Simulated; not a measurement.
`CO[SiH](O)O` + `OC1=C[Se]1` → `CO[Si](O)(O)O` + `C1=C[Se]1`  (redistribution)

Gas-phase electronic energies from the program, PBE0-D4/def2-TZVP geometries. CCSD(T)/CBS adds triple-zeta CCSD(T) − MP2 to the extrapolated MP2 energy (def2 sets, frozen cores). DFT in def2-TZVPP. For Se outer-core shells are correlated without core-valence functions, which leaves a few kJ/mol of doubt a bond. Scalar relativity is left out up to krypton. One conformer a species, not always the lowest.

`CO[SiH](O)O`:

```xyz
11

C     1.031   -1.345   -0.443
O    -0.202   -0.786   -0.049
Si   -0.511    0.820   -0.033
O     0.375    1.664    1.046
O    -2.091    0.959    0.355
H     1.374   -0.935   -1.400
H     1.805   -1.164    0.310
H     0.900   -2.422   -0.557
H    -0.162    1.405   -1.343
H     0.129    1.594    1.970
H    -2.649    0.209    0.146
```

`OC1=C[Se]1`:

Cartesian coordinates in Å:
```
O 0.983 -0.487 -1.046
C 0.143 -0.065 -0.127
C -1.054 0.281 0.145
Se 0.158 0.398 1.760
H 1.857 -0.594 -0.657
H -2.087 0.466 -0.075
```

`CO[Si](O)(O)O`:

Cartesian coordinates in Å:
```
C -0.859 0.557 -1.588
O -0.154 0.920 -0.423
Si 0.375 -0.153 0.678
O 1.107 0.806 1.778
O -0.823 -1.065 1.309
O 1.366 -1.284 0.044
H -1.095 1.468 -2.140
H -1.794 0.041 -1.347
H -0.261 -0.097 -2.231
H 1.494 0.363 2.534
H -1.526 -0.593 1.755
H 2.170 -0.963 -0.367
```

`C1=C[Se]1`:

Cartesian coordinates in Å:
```
C -0.388 0.317 0.425
C 0.164 -0.162 -0.615
Se 1.155 -0.795 0.979
H -1.149 0.914 0.894
H 0.219 -0.274 -1.683
```

Task: Is it downhill or uphill in electronic energy at CCSD(T)/CBS, and by how much? (Best estimate.)

Result: the program gave: Downhill: ΔE = -1.89 eV.

Task: What do these levels give: PBE-D4, BLYP-D4, ωB97M-V, PBE0, r2SCANh, MP2/def2-QZVPP? (Estimate.)

Result: The calculation gave: PBE-D4 -1.54, BLYP-D4 -1.64, ωB97M-V -1.81, PBE0 -1.64, r2SCANh -1.75, MP2/def2-QZVPP -1.89 eV.

Largest T1 diagnostic among the species: 0.012.

In def2-TZVPP, CCSD(T) changes the Hartree–Fock value by +0.08 eV (the triples alone add +0.04 eV) and MP2 changes it by +0.06 eV. At CCSD(T), def2-SVP lies +0.32 eV from the extrapolated value and def2-TZVPP +0.03 eV.

Wall times of runs on species here (5 to 12 atoms): BLYP-D4/def2-TZVPP single point (4 runs), 1.5 to 2.2 s each; PBE0-D4/def2-TZVPP single point (4 runs), 2.3 to 4.1 s each; B97M-V/def2-TZVPP single point (4 runs), 4.6 to 11 s each; wB97M-V/def2-TZVPP single point (4 runs), 9 to 15 s each; PBE0-D4/def2-TZVP relaxation (4 runs), 15 to 44 s each; PBE0-D4/def2-TZVP vibrational analysis (4 runs), 25 s to 3.2 min each. They ran on 2 to 4 threads of Arm Neoverse V2 or Intel Xeon Platinum 8375C (where recorded). Some hosts were shared, and the program was a development build.
